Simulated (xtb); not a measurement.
xtb input:

```bash
xtb mol.xyz --gfnff --opt tight --chrg 1 --uhf 0
```
mol.xyz:
```
3

Bi     0.20241205     0.09192565     0.07165577
F     -1.09530629     0.66388195    -1.26837122
F     -0.77138265    -1.51164069     0.60754579
```

Task: Predict the final energy.

Result: 1.30001 Eh (GFN-FF).

It need not be the lowest isomer of its formula.
